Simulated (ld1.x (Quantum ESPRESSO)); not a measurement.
**Pseudopotential generation for nitrogen (N): PAW, PBE, scalar-relativistic.**

| Item | Value |
| --- | --- |
| Element | nitrogen |
| Generator | ld1.x (Quantum ESPRESSO) 7.5 |
| Type | PAW |
| Functional | PBE |
| Relativity | scalar-relativistic |
| Frozen core | [He] |
| Valence charge | 5 |
| Reference configuration | 2s2 2p3 |
| Partial waves | 2s (bound): rcut 0.75, rcutus 0.85 bohr; 2s channel at -0.9 Ry: rcut 0.75, rcutus 0.85 bohr; 2p (bound): rcut 1.60, rcutus 2.10 bohr; 2p channel at 2.1 Ry: rcut 1.60, rcutus 2.10 bohr; 3d channel at -0.1 Ry: rcut 1.20, rcutus 1.65 bohr |
| Local potential | all-electron potential smoothed inside 0.90 bohr (lloc = -1) |
| Core correction | Bessel-smoothed model core, default radius (core density twice the valence density) |
| Augmentation charge | BESSEL, radius 0.70 bohr |

All-electron outer shells of the reference configuration (PBE, scalar-relativistic, ld1.x):

```tsv
shell	level (eV)	outermost node (bohr)	outermost maximum (bohr)
1s	-384.72	–	0.15
2s	-18.58	0.32	1.02
2p	-7.09	–	0.98
```

Results:

```
Configuration tests                       : test run stopped at test 4 of 7 (negative rho), 1 before it not solved; not counted: 2s2 2p1 (solver errors, printed error -84.6 eV)
Lowest eigenvalue of the overlap operator : -5.04 (d channel); it is negative, so in a basis up to 400 Ry S is not positive definite and the file is unfit for use
```

The ghost test of this file was not conclusive. Its overlap operator is not positive definite in a basis up to 400 Ry (lowest eigenvalue d -5.04), so the file is unfit for use: the generalised eigenproblem breaks down once the basis is large enough, and its test numbers describe a broken file.

Generation and tests took about 2.1 s on one core of a shared server CPU.
